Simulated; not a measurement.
Tb IV, 62 electrons, occupied as [Xe] 4f7.5 5f0.5 (fractional occupations, a model configuration). Calculated with a radial shooting solver on a logarithmic mesh with Libxc functionals: Dirac Kohn-Sham, BLYP, spin-unpolarised, spherical densities, point nucleus; open shells are shared between the two j in proportion to 2j + 1.

Normalised radial functions P(r) = r R(r) (large component), r in bohr:

| r | 5s1/2 |
|---|---|
| 0.001241 | 0.0548 |
| 0.001973 | 0.0781 |
| 0.003163 | 0.1082 |
| 0.005031 | 0.1406 |
| 0.008066 | 0.1649 |
| 0.01283 | 0.1559 |
| 0.02057 | 0.0759 |
| 0.03271 | -0.0889 |
| 0.05244 | -0.2531 |
| 0.0834 | -0.1686 |
| 0.1337 | 0.2421 |
| 0.2126 | 0.3125 |
| 0.3409 | -0.3814 |
| 0.5422 | -0.3611 |
| 0.8692 | 0.7544 |
| 1.382 | 0.9586 |
| 2.216 | 0.3163 |
| 3.525 | 0.0272 |
| 5.651 | 0.0003 |
| 8.988 | 0.0000 |
| 14.41 | 0.0000 |

5s1/2: eigenvalue -80.929 eV, 4 radial nodes at r = 0.0261, 0.104, 0.270, 0.639 bohr, <r> = 1.28 bohr, 90 % of the charge inside 1.84 bohr.

Timing: the run behind this needed 0.17 s on one thread of Arm Neoverse V2. The host was shared, so the time is rough.
